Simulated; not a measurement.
Calculated with an electronic-structure code (gas phase, PBE0-D4/def2-TZVP geometries, no zero-point term in ΔE). CCSD(T)/CBS adds triple-zeta CCSD(T) − MP2 to the extrapolated MP2 energy (def2 sets, frozen cores). This one scheme is used for every species. Functionals use def2-TZVPP. B3LYP here is the variant with VWN-RPA as its local correlation; programs differ in this. One conformer a species, not always the lowest.

Consider the substitution at a C–C bond: `BN(C)CC` + NH₃ → `BN(C)CN` + CH₄.

(1) Is it downhill or uphill in electronic energy at CCSD(T)/CBS, and by how much? (Estimate.)

(2) What do these levels give: PBE-D4, PBE0-D4, B3LYP-D4, PBE, r2SCAN, PBE0, B3LYP, SCS-MP2/def2-TZVPP, CCSD/def2-TZVPP, CCSD(T)/def2-TZVPP, SCS-MP2/def2-QZVPP, HF/CBS(def2)? (An estimate is asked.)

Largest T1 diagnostic among the species: 0.012.

## Answers

(1) Computed: Uphill: ΔE = +17.4 kJ/mol.

(2) The program gave: PBE-D4 9.5, PBE0-D4 11.5, B3LYP-D4 10.0, PBE 8.6, r2SCAN 9.4, PBE0 10.7, B3LYP 8.7, SCS-MP2/def2-TZVPP 14.9, CCSD/def2-TZVPP 14.7, CCSD(T)/def2-TZVPP 14.3, SCS-MP2/def2-QZVPP 16.9, HF/CBS(def2) 11.0 kJ/mol.

In def2-TZVPP, CCSD(T) changes the Hartree–Fock value by +4.4 kJ/mol (the triples alone add −0.4 kJ/mol) and MP2 changes it by +6.2 kJ/mol.

Wall-clock times of runs on species here (4 to 15 atoms): PBE0-D4/def2-TZVPP single point (4 runs), 0.25 to 10 s each on 2 to 4 threads; MP2/def2-QZVPP single point (2 runs), 11 to 73 s each on 4 threads. They ran on various AMD EPYC and Intel Xeon processors (where recorded). Some hosts were shared, so the times are rough. The program was a development build.
